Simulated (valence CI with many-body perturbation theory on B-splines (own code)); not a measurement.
**Lr62+: input, log and results**

Calculated by valence CI with perturbative core correlation (CI+MBPT): five valence electrons over a frozen Dirac-Fock core [Kr], a basis of 7 s, 7 p, 8 d, 6 f, 4 g, 1 h functions for each j, with the one-electron correlation potential Σ1 (screened to all orders), the two-electron term Σ2, the three-electron term Σ3, Breit, model QED; selected single and double excitations, second order for the rest, scaled by the run's own slope (own B-spline code, finite nucleus).

Command, and the settings that its task file holds:

```sh
python run_cv.py task.json out
```

```
atom Lr  Z=103  mass_number=266  rms_radius_fm=5.9465
core [Kr]
valence 4d5
avg = 1
basis = M
beyond = 1
breit = 1
cap = 32000
capref = 2200
cscale = 1
de = 0.0
dress = 0
eps = 2e-08
extrap = 1
h = 0.27
hh = 1
l2 = 3
lcore = 6
maxit = 60
n2 = 5
natural = 1
nlev = 190
nno = [4, 4, 5, 4, 3, 1]
nroot = 40
nsp = [3, 3, 3, 2, 1, 0]
pt2 = 1
qed = 1
rpa = 1
s1 = 1
s2 = 1
s3 = 1
screen = 1
tol = 2e-05
whole = 1
```

Question: Roughly how long does this run take on one core of Intel(R) Xeon(R) Processor @ 2.30GHz, and how much memory?

Answer: 4 min on 1 thread of Intel(R) Xeon(R) Processor @ 2.30GHz, with other jobs on the host, peak memory 1.3 GiB.

Log. The first blocks belong to the next ion, which gives the ionisation energy. Fields: 2J, parity (1 odd), roots, reference size, generating configurations, candidates as configurations/state functions, variational space P, stored matrix elements, Davidson steps; e2 is the range of second-order energies in hartree. The first line gives the box (bohr), its intervals, the orbitals and the steps of their self-consistent field. Window is the range of levels sought, series limit the energy at which the first omitted orbital would enter, core excitation an estimate of the first excitation out of the core, left out the lowest levels not solved, and shifts from estimates the range by which levels moved from their first estimate, all in cm⁻¹.

```
rmax 2.4 intervals 56 orbitals 59 references ['4d5', '4d4 4f', '4d3 4f2', '4d4 5s', '4d2 4f3'] scf 4 t 1.1
2J=0 par=0 roots 2 ref 26 generators 4 cand 4063/7974 P 1360/2534 nnz 1.2e+06 it 5
2J=0 par=0 roots 2 ref 26 generators 8 cand 6621/16665 P 1910/3825 nnz 2.4e+06 it 4
   second order: generators 11 cand 9061/23215 e2 -0.00003 -0.00001
reference levels 1532, estimated 248, window 3580191 1/cm; series limit 20586704, core excitation 2237620
2J=5 par=0 roots 10 ref 183 generators 12 cand 12990/429591 P 461/6374 nnz 8.8e+06 it 5
2J=5 par=0 roots 10 ref 183 generators 16 cand 12729/425895 P 1983/27343 nnz 1.3e+08 it 6
   second order: generators 18 cand 13565/484946 e2 -0.00075 -0.00041
2J=7 par=0 roots 7 ref 192 generators 9 cand 12976/478214 P 357/6367 nnz 1e+07 it 4
2J=7 par=0 roots 7 ref 192 generators 11 cand 12779/474538 P 1522/25081 nnz 1.3e+08 it 6
   second order: generators 13 cand 13186/536270 e2 -0.00095 -0.00069
2J=3 par=0 roots 7 ref 141 generators 9 cand 11312/290569 P 513/6381 nnz 9.3e+06 it 5
2J=3 par=0 roots 7 ref 141 generators 11 cand 12647/321192 P 2245/26562 nnz 1.3e+08 it 7
   second order: generators 15 cand 13259/358763 e2 -0.00035 -0.00023
2J=11 par=0 roots 3 ref 150 generators 6 cand 11015/384010 P 492/6378 nnz 9.8e+06 it 4
2J=11 par=0 roots 3 ref 150 generators 10 cand 12367/420044 P 1974/25722 nnz 1.3e+08 it 6
   second order: generators 12 cand 10885/400700 e2 -0.00030 -0.00027
2J=9 par=0 roots 5 ref 181 generators 9 cand 12867/472676 P 398/6398 nnz 1e+07 it 5
2J=9 par=0 roots 5 ref 181 generators 10 cand 12640/468955 P 1631/25397 nnz 1.3e+08 it 8
   second order: generators 13 cand 13765/550638 e2 -0.00083 -0.00047
2J=1 par=0 roots 4 ref 77 generators 8 cand 11048/155504 P 925/6396 nnz 8.8e+06 it 4
2J=1 par=0 roots 4 ref 77 generators 12 cand 12096/170428 P 2871/20977 nnz 6.3e+07 it 5
   second order: generators 13 cand 11722/181692 e2 -0.00011 -0.00007
2J=13 par=0 roots 1 ref 112 generators 2 cand 7169/242213 P 552/6381 nnz 1.1e+07 it 4
2J=13 par=0 roots 1 ref 112 generators 5 cand 10905/336721 P 1623/19529 nnz 8.5e+07 it 5
   second order: generators 5 cand 9834/323573 e2 -0.00013 -0.00013
2J=5 par=1 roots 7 ref 61 generators 9 cand 10634/268950 P 390/6384 nnz 7.5e+06 it 8
2J=5 par=1 roots 7 ref 61 generators 12 cand 14371/460761 P 1756/30259 nnz 1.3e+08 it 8
   second order: generators 15 cand 19055/743814 e2 -0.00245 -0.00051
2J=7 par=1 roots 7 ref 63 generators 8 cand 10603/343833 P 365/6380 nnz 7.5e+06 it 8
...
2J=13 par=1 roots 2 ref 28 generators 9 cand 11949/317282 P 2167/30931 nnz 1.3e+08 it 6
   second order: generators 13 cand 19529/774957 e2 -0.00078 -0.00049
2J=1 par=1 roots 3 ref 27 generators 5 cand 7886/88033 P 702/6385 nnz 6.4e+06 it 5
2J=1 par=1 roots 3 ref 27 generators 10 cand 13874/184606 P 3233/31979 nnz 1.3e+08 it 9
   second order: generators 14 cand 18130/297875 e2 -0.00029 -0.00012
2J=15 par=1 roots 2 ref 15 generators 5 cand 6868/116384 P 532/6380 nnz 7.2e+06 it 4
2J=15 par=1 roots 2 ref 15 generators 6 cand 10513/233941 P 2256/30880 nnz 1.4e+08 it 5
   second order: generators 11 cand 11793/284745 e2 -0.00080 -0.00052
left out: unestimated 5168393, estimated 3798267, shifts from estimates -627 to 141
operators 2.6
```

The Davidson iterations converged.

No measured spectrum was set against this ion. As an estimate, large intervals hold to a few tenths of a per cent, small ones and those within an open d or f shell to about a per cent. Excitations out of the core, of the other parity, are not computed and may begin above about 222 eV (a cautious bound); beyond it only levels of the ground parity were kept, without lifetimes.

```yaml
Valence_energy: -814.2174 hartree
Ionisation_energy: "4167.2 eV (NIST: 4165 ± 15 eV (theoretical))"
Reference_configurations_for_the_orbitals: 4d5, 4d4 4f, 4d3 4f2, 4d4 5s, 4d2 4f3
Radial_orbitals: 59
Box_radius: 2.37 bohr
Largest_variational_space: 31979
Lowest_levels: (4d3/2^4 4d5/2) J=5/2 0, (4d3/2^3 4d5/2^2) J=5/2 [a] 759580, (4d3/2^3 4d5/2^2) J=7/2 [a] 815390, (4d3/2^3 4d5/2^2) J=3/2 [a] 825050, (4d3/2^3 4d5/2^2) J=11/2 826430, (4d3/2^3 4d5/2^2) J=9/2 852820, (4d3/2^3 4d5/2^2) J=5/2 [b] 872940, (4d3/2^3 4d5/2^2) J=7/2 [b] 892050, (4d3/2^3 4d5/2^2) J=1/2 897980, (4d3/2^3 4d5/2^2) J=3/2 [b] 988720, (4d3/2^2 4d5/2^3) J=5/2 [a] 1567600, (4d3/2^2 4d5/2^3) J=7/2 [a] 1614700, (4d3/2^2 4d5/2^3) J=11/2 1620500, (4d3/2^2 4d5/2^3) J=9/2 [a] 1628300 cm⁻¹
```

Levels are named by their leading jj configuration (3d3/2^4 stands for four electrons in 3d with j = 3/2), which in mixed levels can hold well under half, so a name can repeat and another be missing. Letters in brackets count levels of one name in rising energy.
